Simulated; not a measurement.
Harmonic frequencies (cm⁻¹) at PBE0-D4/def2-TZVP from the program: 35, 89, 132, 265, 314, 377, 592, 686, 718, 729, 764, 873, 942, 966, 973, 1157, 1277, 1330, 1483, 2271, 2278, 2440, 3074, 3154.

Each molecule was computed in one conformer, which needn't be the lowest.

(1) Which molecule is it?
A. `F[SiH2]OC[SeH]`
B. `[SnH3][O][Ga]([TeH])[TeH]`
C. `[BH2][SbH][SiH3]`
D. `OC(F)([SiH3])[SeH]`

## Answers

(1) A.

Wall-clock times of runs on species here: PBE0-D4/def2-TZVP vibrational analysis (4 runs), 66 s to 2.7 min each. They ran on 2 to 4 threads of various AMD EPYC, Arm Neoverse and Intel Xeon processors, plus one NVIDIA H100 GPU for one of the runs. Shared hosts and GPUs; development build.
